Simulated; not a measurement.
These are the eigenvalues of the occupied orbitals of an atom or ion with whole-number occupations (hartree). Method: Dirac Kohn-Sham, LDA (Slater exchange, Perdew-Wang correlation), spin-unpolarised, spherical densities, finite nucleus; Fermi nuclear charge, rms radius of each element as measured or else 0.836 A^(1/3) + 0.57 fm; computed with a radial shooting solver on a logarithmic mesh with Libxc functionals.

orbital  eigenvalue
1s1/2     -6370.443
2s1/2     -1271.430
2p1/2     -1236.928
2p3/2     -912.7104
3s1/2     -336.8053
3p1/2     -320.0592
3p3/2     -242.3433
3d3/2     -215.9198
3d5/2     -202.0219
4s1/2     -93.85932
4p1/2     -85.77051
4p3/2     -63.95514
4d3/2     -51.26333
4d5/2     -47.60442
4f5/2     -30.89367
4f7/2     -29.83400
5s1/2     -23.20877
5p1/2     -19.67083
5p3/2     -13.59045
5d3/2      -8.42055
5d5/2      -7.54352
6s1/2      -3.75859
6p1/2      -2.56949
5f5/2      -1.58334
6p3/2      -1.45253
5f7/2      -1.41811
7s1/2      -0.27186
6d3/2      -0.20520
6d5/2      -0.13876

Which element is it, and in what charge state? The configuration may be excited. Open shells, if any, fill j = l - 1/2 first.

Answer. Z = 108, hassium, charge 0: Hs in [Rn] 5f14 6d7 7s1. The list shows which subshells hold electrons but not how many an open one holds; the 1s level, -6370.4 hartree, gives Z - s = 112.9 by -(Z - s)^2/2, which with screening and relativity narrows Z to a few neighbours, and the depths of the outer levels then fix element, charge and occupations together.

Time and hardware: the calculation behind this took 0.18 s on one thread (processor not recorded).
